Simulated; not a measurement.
Reactions of `C[CH2][AlH2]`.

Isolated molecules relaxed with PBE0-D4/def2-TZVP; ΔE leaves out vibrations. CBS: MP2 limit from def2 TZ/QZ plus the TZ coupled-cluster correction, frozen cores. This one scheme is used for every species. Double bonds are as drawn, so ΔE can hold a change between cis and trans. Each species was taken in one conformer, which may not be the lowest. Close contacts that the SMILES don't draw, and that count in the energies: Al···S 2.52 Å in `C[SiH](S)[SiH2][AlH2]`.

```csv
reaction,HF/CBS(def2) (kcal/mol),CCSD(T)/CBS(def2) (kcal/mol)
`C[CH2][AlH2]` + `NN` → `CCNN` + `[AlH3]`,8.2,10.1
`C[CH2][AlH2]` + `OC1N[SiH2]1` → `[AlH2][CH]1N[SiH2]1` + ethanol,-4.4,-5.4
`C[CH2][AlH2]` + `C=N[SiH2]NC` → `C=[N][AlH][CH2]C` + `CN[SiH3]`,-7.2,-7.5
`C[CH2][AlH2]` + `OC=S` → `CC(O)=S` + `[CH3][AlH2]`,-16.9,-16.0
`C[CH2][AlH2]` + `C[NH][AlH2]` → `CC[N](C)[AlH2]` + `[AlH3]`,13.2,12.2
`C[CH2][AlH2]` + `N[SiH2]O[SiH3]` → `[AlH2][NH][SiH2]O[SiH3]` + ethane,-31.4,-30.1
`C[CH2][AlH2]` + `C[NH][AlH][NH2]` → `C[N](C)[AlH][NH2]` + `[CH3][AlH2]`,3.3,2.6
`C[CH2][AlH2]` + `C[SiH](S)[SiH2][AlH2]` → `C[CH2][AlH][SH]` + `C[SiH2][SiH2][AlH2]`,-12.0,-5.6
`C[CH2][AlH2]` + `C/N=C/O` → `O/C=N/[CH2][AlH2]` + ethane,0.1,-0.4
`C[CH2][AlH2]` + `C=C(O)NC` → `C=[C](O)[AlH2]` + ethylmethylamine,7.4,6.7
```

Largest T1 diagnostic: 0.018, for `OC=S`.

Wall times of runs on species here (4 to 15 atoms): PBE0-D4/def2-TZVP relaxation (28 runs), 1.1 to 94 s each; PBE0-D4/def2-TZVP vibrational analysis (25 runs), 6 s to 6.4 min each. They ran on 2 to 4 threads of various AMD EPYC, Arm Neoverse and Intel Xeon processors (where recorded). Some hosts were shared, so the times are rough. The program was a development build.
